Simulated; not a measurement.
Calculated with an electronic-structure code (gas phase, PBE0-D4/def2-TZVP geometries, no zero-point term in ΔE). CCSD(T)/CBS is the MP2 limit (def2-TZVPP, def2-QZVPP) plus CCSD(T) − MP2 in def2-TZVPP, frozen cores. Functionals use def2-TZVPP. B3LYP here is the variant with VWN-RPA as its local correlation; programs differ in this. One conformer a species, not always the lowest.

Reaction (ligand exchange at the Si–C bond): `C=COC(=O)[SiH3]` + `CB(C)N` → `CB(C)N[SiH3]` + `C=COC=O`

(1) Is it downhill or uphill in electronic energy at CCSD(T)/CBS, and by how much? (Best estimate.)

(2) What do these levels give: PBE-D4, r2SCAN-D4, PBE0-D4, B3LYP-D4, ωB97X-V, B2PLYP, PBE0, MP2/def2-TZVPP, SCS-MP2/def2-TZVPP, HF/def2-QZVPP, HF/CBS(def2), MP2/CBS(def2)? (Best estimate.)

Largest T1 diagnostic among the species: 0.016.

## Answers

(1) The program gave: Downhill: ΔE = -0.44 eV.

(2) The program gave: PBE-D4 -0.31, r2SCAN-D4 -0.38, PBE0-D4 -0.39, B3LYP-D4 -0.41, ωB97X-V -0.43, B2PLYP -0.41, PBE0 -0.36, MP2/def2-TZVPP -0.49, SCS-MP2/def2-TZVPP -0.49, HF/def2-QZVPP -0.54, HF/CBS(def2) -0.54, MP2/CBS(def2) -0.49 eV.

From PBE to PBE0 (25 % exact exchange), in def2-TZVPP and without D4, ΔE moves by −0.09 eV. The D4 term adds −0.06 eV with B3LYP and −0.03 eV with PBE0; it sums over pairs of atoms, weighted by their polarisabilities, and B3LYP, whose exchange is more repulsive, gets the larger term. In def2-TZVPP, CCSD(T) changes the Hartree–Fock value by +0.09 eV (the triples alone add +0.02 eV) and MP2 changes it by +0.04 eV.

Wall-clock times of runs on species here (9 to 15 atoms): PBE0-D4/def2-TZVPP single point (4 runs), 3 to 3.9 s each; B3LYP-D4/def2-TZVPP single point (4 runs), 4.7 to 9 s each; MP2/def2-QZVPP single point (4 runs), 25 to 42 s each; CCSD(T)/def2-TZVPP single point (4 runs), 93 s to 10 min each. They ran on 2 to 4 threads of Arm Neoverse V1 (where recorded). Some hosts were shared, so the times are rough. The program was a development build.
